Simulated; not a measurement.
Polarisabilities and homonuclear dispersion coefficients (atomic units). All-electron calculation, scalar-relativistic Kohn-Sham, LDA (Slater exchange, VWN5 correlation), spin-unpolarised, spherical densities, finite nucleus; Fermi nuclear charge, rms radius of each element as measured or else 0.836 A^(1/3) + 0.57 fm. Program: a radial shooting solver on a logarithmic mesh with Libxc functionals. Response by self-consistent Sternheimer equations with the Hartree and adiabatic LDA kernel, the relativistic mass of each level held fixed and spin-orbit coupling left out. For heavy and open-shell atoms this level of theory can miss by tens of per cent. "Uncoupled" leaves out the induced potential. Quadrupole and octupole values are given only where no p, d or f shell is open.

\begin{tabular}{lrrrrrrr}
species & configuration & alpha1 (bohr^3) & alpha1, uncoupled & alpha2 (bohr^5) & alpha3 (bohr^7) & C6 & C8 \\ \hline
Rn+ & [Hg] 6p5 & 22.47 & 37.34 & - & - & 229.9 & - \\
Ba+ & [Xe] 6s1 & 106.6 & 150.2 & 4615 & 33380 & 1100 & 110900 \\
Tl+ & [Hg] & 19.33 & 38.67 & 89.13 & 936.0 & 155.7 & 3928 \\
Bh2+ & [Rn] 5f14 6d4 7s1 & 19.78 & 34.46 & - & - & 170.9 & - \\
Ar2+ & [Ne] 3s2 3p4 & 4.843 & 7.832 & - & - & 17.03 & - \\
\end{tabular}

Run times: 5 timed runs behind this took 0.5 to 2.4 s of wall time each (median 1.8 s), on one thread (processor not recorded).
